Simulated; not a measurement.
A made-up structure of CH$_{4}$F$_{2}$Si, closed shell:

F1  (-0.719, 0.881, -1.358)
C2  (0.052, 0.782, -0.130)
Si3  (-0.031, -0.723, 0.146)
F4  (0.858, -0.823, 1.561)
H5  (1.163, 1.063, -0.265)
H6  (-0.429, 1.339, 0.757)
H7  (-1.544, -1.070, 0.348)
H8  (0.652, -1.451, -1.059)
(Å)

It is relaxed with PBE-D4/def2-SVP and then PBE0-D4/def2-TZVP. Atoms count as bonded within 1.22 times the sum of their covalent radii (H–H: 0.88 Å). The end point is not checked to be a true minimum.

Task: Does its bonding change? (Judge from chemistry; the calculation decides.)

Result: By the calculation: No: no bond forms or breaks.

Where it ends: The first stage lowers the energy by 2.52 eV in 7 steps. It ends as CH₄F₂Si ([F][CH2][SiH2][F]):
F1  (-0.668, 1.182, -1.360)
C2  (0.047, 0.959, -0.185)
Si3  (-0.028, -0.888, 0.197)
F4  (0.797, -1.133, 1.548)
H5  (1.075, 1.306, -0.334)
H6  (-0.400, 1.562, 0.611)
H7  (-1.428, -1.318, 0.414)
H8  (0.605, -1.670, -0.890)
(Å)

Labels in which every atom is bracketed show which atoms are joined, not bond orders.

For scale, one of the runs: PBE0-D4/def2-TZVP relaxation, 154 basis functions, launched by `dft run in.yaml --threads 2 --pin off --events-out ev --progress --plain --max-ram 4352MiB`. The run took about 32 s on 2 CPU threads of an Arm Neoverse N1 (shared host).
